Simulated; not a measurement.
Relaxation of C₁₂H₈I₂ (relaxed from a model of dibenziodolium iodide, whose bonding it doesn't keep) with RKS r2SCAN-D4/def2-SVP.

```sh
$ dft run in.yaml --threads 4 --pin off --events-out ev --progress --plain --max-ram 6963MiB
```

```yaml
crystal:
  periodic: [false, false, false]
  atoms:
    - {symbol: I, position_ang: [-2.715580, -1.292450, -0.629290]}
    - {symbol: C, position_ang: [-0.528160, 3.173630, -1.440700]}
    - {symbol: C, position_ang: [-0.257520, 2.089000, -2.257070]}
    - {symbol: C, position_ang: [-0.043750, 0.842460, -1.699030]}
    - {symbol: C, position_ang: [-0.090180, 0.660800, -0.320520]}
    - {symbol: C, position_ang: [-0.363080, 1.762070, 0.481210]}
    - {symbol: C, position_ang: [-0.585560, 3.011490, -0.067780]}
    - {symbol: I, position_ang: [-0.475760, 1.541090, 2.588830]}
    - {symbol: C, position_ang: [-0.818240, -1.671690, 0.242620]}
    - {symbol: C, position_ang: [-0.579640, -2.912700, 0.805110]}
    - {symbol: C, position_ang: [0.647130, -3.174400, 1.389370]}
    - {symbol: C, position_ang: [1.628190, -2.197830, 1.408330]}
    - {symbol: C, position_ang: [1.379430, -0.960020, 0.846280]}
    - {symbol: C, position_ang: [0.151050, -0.677160, 0.256760]}
    - {symbol: H, position_ang: [-0.701170, 4.148900, -1.868650]}
    - {symbol: H, position_ang: [-0.214860, 2.213030, -3.328220]}
    - {symbol: H, position_ang: [0.163790, -0.009960, -2.329600]}
    - {symbol: H, position_ang: [-0.805770, 3.852960, 0.571160]}
    - {symbol: H, position_ang: [-1.348010, -3.670180, 0.792900]}
    - {symbol: H, position_ang: [0.833420, -4.140520, 1.833170]}
    - {symbol: H, position_ang: [2.584740, -2.396090, 1.866690]}
    - {symbol: H, position_ang: [2.139540, -0.192440, 0.858420]}
basis:
  gaussian: {orbitals: def2-SVP}
hamiltonian: {xc: r2scan, dispersion: d4}
scf: {lower_state_search: "off"}
output: {orbitals: {seedname: orbitals}}
relax: {f_tol: 0.03, max_steps: 70}
```

Hardware: 4 threads of Arm Neoverse V2 on a shared host. Wall time 1.7 min.

Positions (Å) and forces (eV/Å) at steps 1, 2, 4, 7, 10, 11 of 11:

```xyz
22
step=1 energy=-28765.9097 eV
I    -2.716   -1.292   -0.629   -0.071   -0.071    0.041
C    -0.528    3.174   -1.441   -0.038    0.096   -0.071
C    -0.258    2.089   -2.257    0.019   -0.008   -0.199
C    -0.044    0.842   -1.699    0.077    0.012   -0.141
C    -0.090    0.661   -0.321    0.132   -0.450    0.232
C    -0.363    1.762    0.481   -0.005   -0.051    0.627
C    -0.586    3.011   -0.068   -0.067    0.310    0.151
I    -0.476    1.541    2.589   -0.055    0.083    0.050
C    -0.818   -1.672    0.243   -0.545    0.083   -0.286
C    -0.580   -2.913    0.805   -0.207   -0.286    0.022
C     0.647   -3.174    1.389    0.052   -0.085    0.072
C     1.628   -2.198    1.408    0.183   -0.005    0.075
C     1.379   -0.960    0.846    0.148   -0.037   -0.010
C     0.151   -0.677    0.257   -0.073    0.441   -0.267
H    -0.701    4.149   -1.869   -0.085    0.496   -0.206
H    -0.215    2.213   -3.328    0.021    0.056   -0.525
H     0.164   -0.010   -2.330    0.092   -0.401   -0.272
H    -0.806    3.853    0.571   -0.092    0.384    0.285
H    -1.348   -3.670    0.793   -0.353   -0.350   -0.011
H     0.833   -4.141    1.833    0.065   -0.484    0.204
H     2.585   -2.396    1.867    0.475   -0.107    0.214
H     2.140   -0.192    0.858    0.329    0.373    0.014
22
step=2 energy=-28766.0051 eV
I    -2.755   -1.347   -0.583    0.072    0.055    0.017
C    -0.532    3.200   -1.452    0.026    0.028   -0.021
C    -0.246    2.107   -2.269    0.008   -0.001   -0.059
C    -0.024    0.856   -1.701   -0.035    0.034   -0.049
C    -0.087    0.669   -0.313    0.016   -0.148    0.132
C    -0.369    1.784    0.488   -0.039    0.017    0.222
C    -0.591    3.043   -0.069   -0.018    0.092   -0.038
I    -0.524    1.612    2.602    0.010   -0.056   -0.074
C    -0.828   -1.688    0.247   -0.220   -0.001   -0.058
C    -0.586   -2.941    0.810    0.017   -0.098    0.038
C     0.652   -3.203    1.393    0.039   -0.028   -0.011
C     1.642   -2.222    1.404    0.061   -0.008    0.010
C     1.390   -0.977    0.838    0.018   -0.030    0.063
C     0.148   -0.682    0.258   -0.070    0.158   -0.089
H    -0.708    4.183   -1.888   -0.027    0.126   -0.052
H    -0.199    2.228   -3.352    0.011    0.012   -0.127
H     0.188   -0.006   -2.335    0.038   -0.106   -0.059
H    -0.815    3.894    0.572   -0.026    0.087    0.069
H    -1.361   -3.705    0.799   -0.087   -0.076   -0.001
H     0.840   -4.181    1.838    0.010   -0.126    0.052
H     2.613   -2.426    1.856    0.112   -0.026    0.054
H     2.153   -0.198    0.858    0.084    0.094   -0.019
22
step=4 energy=-28766.0170 eV
I    -2.785   -1.333   -0.507    0.016    0.018    0.012
C    -0.510    3.209   -1.466   -0.001    0.006   -0.008
C    -0.217    2.104   -2.270    0.005   -0.004   -0.001
C    -0.022    0.854   -1.685    0.001   -0.003   -0.005
C    -0.117    0.674   -0.293    0.012    0.013    0.019
C    -0.409    1.801    0.495   -0.005   -0.032   -0.008
C    -0.606    3.061   -0.081   -0.002   -0.007    0.021
I    -0.598    1.627    2.600   -0.005   -0.018   -0.017
C    -0.851   -1.692    0.284    0.009    0.032    0.006
C    -0.584   -2.956    0.822   -0.019    0.010   -0.010
C     0.672   -3.222    1.369    0.006   -0.007    0.005
C     1.657   -2.230    1.377    0.003    0.002   -0.004
C     1.380   -0.975    0.838    0.005    0.003    0.002
C     0.122   -0.676    0.285   -0.014   -0.013   -0.017
H    -0.666    4.195   -1.913    0.001    0.001    0.000
H    -0.139    2.215   -3.355    0.000    0.007   -0.003
H     0.206   -0.016   -2.307   -0.004   -0.006    0.008
H    -0.836    3.918    0.555   -0.006    0.024   -0.012
H    -1.361   -3.724    0.813    0.005   -0.023    0.012
H     0.876   -4.210    1.791    0.001   -0.002   -0.002
H     2.643   -2.433    1.804    0.002   -0.008    0.002
H     2.145   -0.192    0.843   -0.008    0.007    0.000
22
step=7 energy=-28766.0205 eV
I    -2.824   -1.255   -0.361    0.000   -0.013   -0.001
C    -0.504    3.205   -1.470    0.005   -0.022    0.011
C    -0.156    2.109   -2.265   -0.012    0.029    0.012
C     0.036    0.860   -1.676    0.008   -0.011    0.027
C    -0.114    0.676   -0.289   -0.017    0.015   -0.043
C    -0.468    1.791    0.489    0.009    0.014   -0.019
C    -0.663    3.050   -0.090   -0.005    0.000   -0.001
I    -0.744    1.586    2.580    0.000    0.011    0.003
C    -0.867   -1.667    0.342    0.017   -0.020    0.003
C    -0.600   -2.936    0.867    0.007    0.001    0.006
C     0.678   -3.224    1.355   -0.018    0.016   -0.012
C     1.679   -2.249    1.321   -0.013   -0.021    0.007
C     1.400   -0.989    0.794   -0.019    0.010   -0.021
C     0.125   -0.673    0.292    0.023   -0.014    0.037
H    -0.655    4.190   -1.920   -0.004    0.000   -0.002
H    -0.035    2.225   -3.346   -0.001    0.004    0.017
H     0.301   -0.008   -2.288    0.007    0.014    0.002
H    -0.939    3.904    0.534    0.008   -0.026   -0.018
H    -1.387   -3.694    0.896    0.019    0.019    0.001
H     0.885   -4.218    1.762    0.000    0.003    0.005
H     2.679   -2.470    1.707   -0.017    0.001   -0.007
H     2.173   -0.215    0.768    0.002   -0.012   -0.008
22
step=10 energy=-28766.0219 eV
I    -2.835   -1.230   -0.305    0.001    0.005    0.002
C    -0.520    3.206   -1.465    0.012    0.001   -0.006
C    -0.115    2.130   -2.259   -0.006    0.001   -0.004
C     0.091    0.879   -1.677    0.007   -0.004    0.010
C    -0.103    0.674   -0.300    0.012    0.003    0.000
C    -0.499    1.775    0.479   -0.040   -0.029   -0.006
C    -0.712    3.033   -0.093    0.026    0.012    0.000
I    -0.819    1.551    2.562    0.012   -0.001   -0.002
C    -0.873   -1.652    0.374    0.008    0.019   -0.007
C    -0.617   -2.914    0.919    0.002   -0.005    0.000
C     0.667   -3.219    1.375    0.015    0.003    0.001
C     1.689   -2.270    1.283    0.000   -0.006    0.001
C     1.421   -1.014    0.738   -0.007    0.009    0.006
C     0.135   -0.677    0.279   -0.003   -0.006   -0.005
H    -0.687    4.191   -1.911    0.000   -0.002    0.001
H     0.040    2.263   -3.333   -0.004   -0.002    0.007
H     0.401    0.027   -2.291   -0.008    0.007    0.008
H    -1.022    3.873    0.533   -0.011   -0.002   -0.004
H    -1.417   -3.655    0.985    0.001    0.002    0.003
H     0.865   -4.206    1.804    0.000    0.002   -0.003
H     2.696   -2.506    1.638   -0.007    0.000   -0.002
H     2.212   -0.261    0.668   -0.012   -0.008    0.000
22
step=11 energy=-28766.0221 eV
I    -2.836   -1.228   -0.302   -0.001   -0.002   -0.002
C    -0.516    3.207   -1.466   -0.011   -0.003   -0.007
C    -0.115    2.129   -2.259    0.008    0.003   -0.002
C     0.089    0.878   -1.677    0.006   -0.003    0.003
C    -0.104    0.673   -0.300   -0.005   -0.002   -0.002
C    -0.503    1.774    0.479    0.005   -0.003    0.002
C    -0.711    3.033   -0.093    0.003    0.003    0.001
I    -0.812    1.553    2.563   -0.001   -0.002   -0.002
C    -0.873   -1.653    0.372    0.000    0.013    0.006
C    -0.616   -2.915    0.916   -0.003   -0.002   -0.001
C     0.669   -3.220    1.373    0.007    0.002    0.004
C     1.689   -2.268    1.284    0.002   -0.003    0.000
C     1.419   -1.012    0.741    0.003   -0.001   -0.012
C     0.134   -0.677    0.279    0.001   -0.001    0.003
H    -0.681    4.192   -1.911    0.001   -0.001    0.001
H     0.039    2.262   -3.334   -0.001   -0.001    0.004
H     0.398    0.026   -2.291   -0.006    0.004    0.004
H    -1.024    3.873    0.531    0.001    0.000   -0.001
H    -1.416   -3.656    0.983    0.002    0.000   -0.003
H     0.867   -4.207    1.799    0.000    0.001   -0.001
H     2.695   -2.504    1.640   -0.004    0.001    0.000
H     2.209   -0.258    0.673   -0.007   -0.003    0.005
```

In the def2 sets I takes a core potential; there is no spin–orbit coupling.
